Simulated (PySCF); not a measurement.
CH4NO, charge +1, singlet, at the geometry optimised at the base level.

Here is a job for PySCF.
```python
from pyscf import gto, scf, dft
from pyscf.hessian import thermo

mol = gto.M(
    atom='''
N     1.121681    0.226529    0.053020
C    -0.002213   -0.431606   -0.014515
O    -1.214216    0.061763   -0.047135
H     1.185251    1.247853    0.089731
H     2.011976   -0.278334    0.072221
H     0.018758   -1.514057   -0.049842
H    -1.340745    1.054368   -0.019087
''',
    basis='3-21g',
    charge=1,
    spin=0,
    verbose=3,
)

mf = dft.RKS(mol)
mf.xc = 'b3lyp'
mf.kernel()
hess = mf.Hessian().kernel()
freq = thermo.harmonic_analysis(mf.mol, hess)
print('frequencies / cm-1', freq['freq_wavenumber'].round(1))
th = thermo.thermo(mf, freq['freq_au'], 298.15, 101325)
thermo.dump_thermo(mf.mol, th)
```

Problem. Predict the HOMO-LUMO gap from B3LYP/3-21G, frequencies run with PySCF.

Solution. 8.26 eV

Problem. Predict the nuclear repulsion energy from B3LYP/3-21G, frequencies.

Solution. 77.6501 Eh

Problem. Give the Mulliken (on the basis functions themselves) charges in atom order at the level B3LYP/3-21G, frequencies.

Solution. N1 -0.68, C2 0.52, O3 -0.46, H4 0.40, H5 0.42, H6 0.36, H7 0.44

Problem. Estimate the zero-point energy that B3LYP/3-21G, frequencies returns for this input.

Solution. 37.1 kcal/mol

Problem. What harmonic frequencies (imaginary ones negative) does B3LYP/3-21G, frequencies give?

Solution. 557, 614, 695, 890, 1082, 1108, 1114, 1415, 1423, 1643, 1741, 3235, 3431, 3447, 3527 cm⁻¹
